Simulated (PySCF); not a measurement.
The multiplicity was assumed; other spin states weren't computed. def2 core potentials replace the inner electrons of Sb.

# Sb4S6 (charge 0, multiplicity 1)

Calculation: ωB97X-D3(BJ)/def2-SVP // B3LYP-D3(BJ)/def2-SVP in PySCF.

```yaml
HOMO: -9.37 eV
dipole_moment: 0.00 D
LUMO: -1.05 eV
HOMO–LUMO gap: 8.32 eV
vertical ionisation energy (Delta-SCF): 9.19 eV
vertical electron affinity (Delta-SCF): 1.15 eV
total_energy: -3350.1114 Ha
cost: about 24 core-minutes (a rough figure)
```

```xyz
10

Sb     1.4964     1.4895     1.4841
Sb     1.4836    -1.4926    -1.4937
Sb    -1.4932     1.4904    -1.4862
Sb    -1.4866    -1.4874     1.4959
S      2.7721    -0.0028    -0.0090
S      0.0028     2.7721    -0.0019
S      0.0090     0.0019     2.7720
S     -2.7720     0.0029     0.0090
S     -0.0029    -2.7720     0.0019
S     -0.0090    -0.0019    -2.7720
```
